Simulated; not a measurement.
Reactions of C$_{2}$H$_{7}$BGaN, SMILES `CBN=[CH][GaH2]`.

Computed with an electronic-structure code on PBE0-D4/def2-TZVP structures; ΔE is electronic, products minus reactants. CCSD(T)/CBS is the MP2 limit (def2-TZVPP, def2-QZVPP) plus CCSD(T) − MP2 in def2-TZVPP, frozen cores. This one scheme is used for every species, atoms too. Double bonds are as drawn, so ΔE can hold a change between cis and trans. Functionals use def2-TZVPP. No spin–orbit coupling; open shells (•) take unrestricted orbitals. Spin–orbit coupling would lower the free atoms: a little for B, C; clearly for Ga. Elements past krypton have def2 core potentials. Bonds to Ga, I are less sure, by a few kJ/mol each and by 10 to 20 or more in all where they break to atoms, as the def2 sets lack core-valence functions. Scalar relativity is left out up to krypton. One conformer a species, not always the lowest. Close contacts that the SMILES don't draw, and that count in the energies: H···Ga 2.00 Å in `CB/N=[CH]\[GaH2]`; Ga···N 2.25 Å in `F[SiH2]/N=[CH]/[GaH2]`.

```json
{"reaction": "`CB/N=[CH]\\[GaH2]` + `BCl` → `Cl[BH][GaH2]` + `C=NBC`", "ωB97M-V (kcal/mol)": "-9.9", "ωB97X-V (kcal/mol)": "-10.1", "PBE-D4 (kcal/mol)": "-14.6", "B2PLYP (kcal/mol)": "-11.3", "CCSD(T)/CBS(def2) (kcal/mol)": "-9.8"}
{"reaction": "`CB/N=[CH]\\[GaH2]` + `CN[SiH2]F` → `CBNC` + `F[SiH2]/N=[CH]/[GaH2]`", "ωB97M-V (kcal/mol)": "-14.5", "ωB97X-V (kcal/mol)": "-14.4", "PBE-D4 (kcal/mol)": "-15.0", "B2PLYP (kcal/mol)": "-15.5", "CCSD(T)/CBS(def2) (kcal/mol)": "-15.2"}
{"reaction": "`CB/N=[CH]\\[GaH2]` + `NC[SiH2]F` → `CBCN` + `F[SiH2]/N=[CH]/[GaH2]`", "ωB97M-V (kcal/mol)": "1.5", "ωB97X-V (kcal/mol)": "1.4", "PBE-D4 (kcal/mol)": "2.4", "B2PLYP (kcal/mol)": "0.9", "CCSD(T)/CBS(def2) (kcal/mol)": "0.9"}
{"reaction": "`CB/N=[CH]\\[GaH2]` + `O[SiH](S)Cl` → `S[SiH](Cl)[O][GaH2]` + `C=NBC`", "ωB97M-V (kcal/mol)": "-35.8", "ωB97X-V (kcal/mol)": "-36.3", "PBE-D4 (kcal/mol)": "-36.9", "B2PLYP (kcal/mol)": "-38.4", "CCSD(T)/CBS(def2) (kcal/mol)": "-35.7"}
{"reaction": "`CB/N=[CH]\\[GaH2]` + H₂ → `C=NBC` + `[GaH3]`", "ωB97M-V (kcal/mol)": "-18.5", "ωB97X-V (kcal/mol)": "-18.7", "PBE-D4 (kcal/mol)": "-19.6", "B2PLYP (kcal/mol)": "-20.3", "CCSD(T)/CBS(def2) (kcal/mol)": "-16.5"}
{"reaction": "`CB/N=[CH]\\[GaH2]` + `C=N` → `C=[N][GaH2]` + `C=NBC`", "ωB97M-V (kcal/mol)": "-20.4", "ωB97X-V (kcal/mol)": "-20.6", "PBE-D4 (kcal/mol)": "-24.4", "B2PLYP (kcal/mol)": "-23.8", "CCSD(T)/CBS(def2) (kcal/mol)": "-20.2"}
{"reaction": "`CB/N=[CH]\\[GaH2]` + HI → `[GaH2][I]` + `C=NBC`", "ωB97M-V (kcal/mol)": "-47.6", "ωB97X-V (kcal/mol)": "-47.5", "PBE-D4 (kcal/mol)": "-49.7", "B2PLYP (kcal/mol)": "-50.0", "CCSD(T)/CBS(def2) (kcal/mol)": "-47.5"}
{"reaction": "`CB/N=[CH]\\[GaH2]` → B• + 2 C• + Ga• + 7 H• + N•", "ωB97M-V (kcal/mol)": "1017.8", "ωB97X-V (kcal/mol)": "1018.3", "PBE-D4 (kcal/mol)": "1035.7", "B2PLYP (kcal/mol)": "1005.5", "CCSD(T)/CBS(def2) (kcal/mol)": "1011.6"}
{"reaction": "`CB/N=[CH]\\[GaH2]` + `B1CN1` → `[GaH2][N]1BC1` + `C=NBC`", "ωB97M-V (kcal/mol)": "-29.5", "ωB97X-V (kcal/mol)": "-29.9", "PBE-D4 (kcal/mol)": "-31.4", "B2PLYP (kcal/mol)": "-32.7", "CCSD(T)/CBS(def2) (kcal/mol)": "-30.1"}
{"reaction": "`CB/N=[CH]\\[GaH2]` + `COC[SiH2]F` → `CBCOC` + `F[SiH2]/N=[CH]/[GaH2]`", "ωB97M-V (kcal/mol)": "-3.1", "ωB97X-V (kcal/mol)": "-3.2", "PBE-D4 (kcal/mol)": "-1.5", "B2PLYP (kcal/mol)": "-3.7", "CCSD(T)/CBS(def2) (kcal/mol)": "-3.6"}
```

Largest T1 diagnostic: 0.017, for `C=[N][GaH2]`.

Wall-clock times of runs on species here (2 to 14 atoms): PBE-D4/def2-TZVPP single point (21 runs), 0.1 to 3.7 s each on 2 to 4 threads; B97M-V/def2-TZVPP single point (18 runs), 0.15 to 14 s each on 2 to 4 threads; wB97M-V/def2-TZVPP single point (21 runs), 0.15 to 18 s each on 2 to 4 threads; CCSD(T)/def2-QZVPP single point (6 runs), 0.15 s to 8.6 min each on 2 threads; MP2/def2-QZVPP single point (15 runs), 6.5 to 35 s each on 2 to 4 threads; PBE0-D4/def2-TZVP vibrational analysis (18 runs), 0.15 s to 3.8 min each on 2 to 4 threads. They ran on various AMD EPYC, Arm Neoverse and Intel Xeon processors (where recorded). Some hosts were shared, so the times are rough. The program was a development build.
